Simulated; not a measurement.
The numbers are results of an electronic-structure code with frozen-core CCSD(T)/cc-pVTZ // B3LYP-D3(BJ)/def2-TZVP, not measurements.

Input:
```yaml
crystal:
  periodic: [false, false, false]
  atoms:
    - { symbol: O, position_ang: [-1.98746, -1.52166, 0.092003] }
    - { symbol: Si, position_ang: [-0.759852, -0.669804, -0.624979] }
    - { symbol: Si, position_ang: [-0.234841, 1.574702, -0.049369] }
    - { symbol: O, position_ang: [1.323799, 1.062808, 0.308618] }
    - { symbol: Si, position_ang: [1.451537, -0.610138, 0.241645] }
    - { symbol: H, position_ang: [-2.079993, -1.46537, 1.046492] }
    - { symbol: H, position_ang: [-0.885473, -0.959502, -2.070837] }
    - { symbol: H, position_ang: [-0.894913, 2.137022, 1.156924] }
    - { symbol: H, position_ang: [-0.19867, 2.629195, -1.091064] }
    - { symbol: H, position_ang: [2.602537, -1.000085, -0.607792] }
    - { symbol: H, position_ang: [1.663324, -1.177168, 1.598359] }
basis:
  gaussian: { orbitals: cc-pVTZ }
correlation:
  method: ccsd_t
```

Output:

```
Functional definition: HF
1428 factors; integrals over basis functions are off by at most 1.4e-3 eV
mean field evaluation 1: about -27755.9937 eV, gradient 5.0e1 eV
mean field evaluation 2: about -27756.3865 eV, gradient 5.0e1 eV
mean field evaluation 4: about -27761.5957 eV, gradient 4.1e0 eV
mean field evaluation 8: about -27761.6836 eV, gradient 3.6e-1 eV
mean field evaluation 16: about -27755.9936 eV, gradient 5.0e1 eV
mean field -27761.68411014 eV, -1020.2230735024 hartree, gradient 6.2e-6 eV, S^2 0.000000; 0 other end points of the search recorded, 0 dependent functions left out
17 core orbitals not correlated
reference -27761.68411014 eV, -1020.2230735024 hartree; 15, 15 occupied and 214, 214 virtual orbitals, 1428 factors
second order -22.61406686 eV of doubles, -0.00000000 eV of singles
cycle   1  -23.11584783 eV  change   -5.0e-1 eV  update   1.2e-1
cycle   2  -23.75150670 eV  change   -6.4e-1 eV  update   3.7e-2
cycle   3  -23.90644754 eV  change   -1.5e-1 eV  update   1.9e-2
cycle   4  -23.88959950 eV  change    1.7e-2 eV  update   4.3e-3
cycle   5  -23.88724929 eV  change    2.4e-3 eV  update   2.0e-3
cycle   6  -23.88820642 eV  change   -9.6e-4 eV  update   5.7e-4
cycle   7  -23.88778914 eV  change    4.2e-4 eV  update   2.2e-4
cycle   8  -23.88770833 eV  change    8.1e-5 eV  update   6.9e-5
cycle   9  -23.88775411 eV  change   -4.6e-5 eV  update   2.9e-5
cycle  10  -23.88775307 eV  change    1.0e-6 eV  update   1.1e-5
perturbative correction -0.92197109 eV, -0.0338818128 hartree
Total energy: -27786.49383431 eV, -1021.1348140489 hartree
```

Cost: very roughly 11 core-minutes.
